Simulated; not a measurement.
Reactions of CH8AlClSi2, SMILES `C[Si]([AlH2])([SiH3])Cl`.

Gas-phase electronic energies from the program, PBE0-D4/def2-TZVP geometries. CBS: MP2 limit from def2 TZ/QZ plus the TZ coupled-cluster correction, frozen cores. This one scheme is used for every species. DFT in def2-TZVPP. For As, Sc outer-core shells are correlated without core-valence functions, which leaves a few kJ/mol of doubt a bond. Scalar relativity is left out up to krypton. Each species was taken in one conformer, which may not be the lowest.

```
                                                                                         reaction  CCSD(T)/CBS(def2) (kJ/mol)
`C[Si]([AlH2])([SiH3])Cl` + `[OH][Sc]([Cl])[Cl]` → `[SiH3][O][Sc]([Cl])[Cl]` + `C[SiH]([AlH2])Cl`                        -103
                   `C[Si]([AlH2])([SiH3])Cl` + dimethylamine → `CN(C)[SiH3]` + `C[SiH]([AlH2])Cl`                         -36
         `C[Si]([AlH2])([SiH3])Cl` + `B[Si](O)(F)Cl` → `B[Si](F)(Cl)O[SiH3]` + `C[SiH]([AlH2])Cl`                         -96
                     `C[Si]([AlH2])([SiH3])Cl` + `N=C(F)F` → `CN=C(F)F` + `[AlH2][SiH]([SiH3])Cl`                          70
                             `C[Si]([AlH2])([SiH3])Cl` + `NBF` → `FBN[SiH3]` + `C[SiH]([AlH2])Cl`                           ?
                 `C[Si]([AlH2])([SiH3])Cl` + `BC[SiH2]S` → `BC[SiH2]S[SiH3]` + `C[SiH]([AlH2])Cl`                         -56
          `C[Si]([AlH2])([SiH3])Cl` + `[SiH3]C[AsH2]` → `[SiH3]C[AsH][SiH3]` + `C[SiH]([AlH2])Cl`                           ?
              `C[Si]([AlH2])([SiH3])Cl` + `N[SiH](O)F` → `C[Si](N)(O)F` + `[AlH2][SiH]([SiH3])Cl`                          -8
```

Question: Fill in the missing values. (Best estimate.)

Answer: Computed: `C[Si]([AlH2])([SiH3])Cl` + `NBF` → `FBN[SiH3]` + `C[SiH]([AlH2])Cl`: -35.0 kJ/mol; `C[Si]([AlH2])([SiH3])Cl` + `[SiH3]C[AsH2]` → `[SiH3]C[AsH][SiH3]` + `C[SiH]([AlH2])Cl`: -19.9 kJ/mol.

Largest T1 diagnostic: 0.015, for `[OH][Sc]([Cl])[Cl]`.

Wall-clock times of runs on species here (5 to 14 atoms): PBE0-D4/def2-TZVPP single point (19 runs), 0.45 to 6.5 s each on 2 to 4 threads; PBE0-D4/def2-TZVP relaxation (19 runs), 3 s to 5.1 min each on 2 to 4 threads; PBE0-D4/def2-TZVP vibrational analysis (15 runs), 11 s to 4.3 min each on 2 to 4 threads; CCSD(T)/def2-TZVPP single point (19 runs), 3.1 s to 17 min each on 2 to 4 threads, plus one NVIDIA H100 GPU for one of the runs. They ran on various AMD EPYC, Arm Neoverse and Intel Xeon processors (where recorded). Some hosts and some GPUs were shared with other jobs. The program was a development build.
